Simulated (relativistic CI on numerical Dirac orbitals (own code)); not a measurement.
# Lr⁴⁺ (5f13) in a crystal field

Calculated by Dirac-Coulomb-Breit CI, separate exchange-only KLI orbitals for each configuration, model QED, one configuration in a parametric crystal field, unscaled Slater integrals (own radial code).

Field parameters in Wybourne normalisation; cubic f-shell fields have B⁴₄ = √(5/14) B⁴₀ and B⁶₄ = −√(7/2) B⁶₀. The field is a parameter set, without covalency.

S and J are read from ⟨S²⟩ = S(S + 1) and ⟨J²⟩ = J(J + 1) of each level; they are not fictitious spins.

Oh, B40 = -9850, B60 = -3000 cm⁻¹, the lowest 5 levels:

```
E (cm⁻¹)  Degeneracy  Irrep     S     J
     0.0           2     Γ7  0.50  3.50
    1385           4     Γ8  0.50  3.49
    4373           2     Γ6  0.50  3.50
   20849           2     Γ7  0.50  2.50
   23858           4     Γ8  0.50  2.51
```

Principal g values of the ground doublet: 3.43, 3.43, 3.43.

Oh, B40 = 9530, B60 = 370 cm⁻¹, the lowest 5 levels:

```csv
E (cm⁻¹),Degeneracy,Irrep,S,J
0.0,2,Γ6,0.50,3.50
1566,4,Γ8,0.50,3.50
3919,2,Γ7,0.50,3.50
21827,4,Γ8,0.50,2.50
24552,2,Γ7,0.50,2.50
```

Principal g values of the ground doublet: 2.67, 2.67, 2.67.

Oh, B40 = 5950, B60 = 1620 cm⁻¹, the lowest 5 levels:

| E (cm⁻¹) | Degeneracy | Irrep | S | J |
| --- | --- | --- | --- | --- |
| 0.0 | 2 | Γ6 | 0.50 | 3.50 |
| 1536 | 4 | Γ8 | 0.50 | 3.50 |
| 2623 | 2 | Γ7 | 0.50 | 3.50 |
| 21806 | 4 | Γ8 | 0.50 | 2.50 |
| 23435 | 2 | Γ7 | 0.50 | 2.50 |

Principal g values of the ground doublet: 2.67, 2.67, 2.67.

The next free-ion level lies 20842 cm⁻¹ above the lowest; the field splits the ground level into components whose J stays near 7/2 as long as their spread is small against that gap.

Levels of this model without a field, named by their leading LS term: 2F°_7/2 0, 2F°_5/2 20842 cm⁻¹.
